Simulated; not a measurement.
A geometry relaxed with B3LYP-D3(BJ)/def2-TZVP, charge 1, multiplicity 3:

```xyz
4

C     -0.7440     0.0048    -0.0864
C      0.5021    -0.0033     0.0585
S      2.0538    -0.0125     0.2355
H     -1.8120     0.0110    -0.2077
```

Write the SMILES and the bond lengths and angles.

`C#C[S+]`
Bond lengths (Å): C1–C2 1.255, C1–H4 1.075, C2–S3 1.562. Angles (°): C2–C1–H4 179.8, C1–C2–S3 179.9.
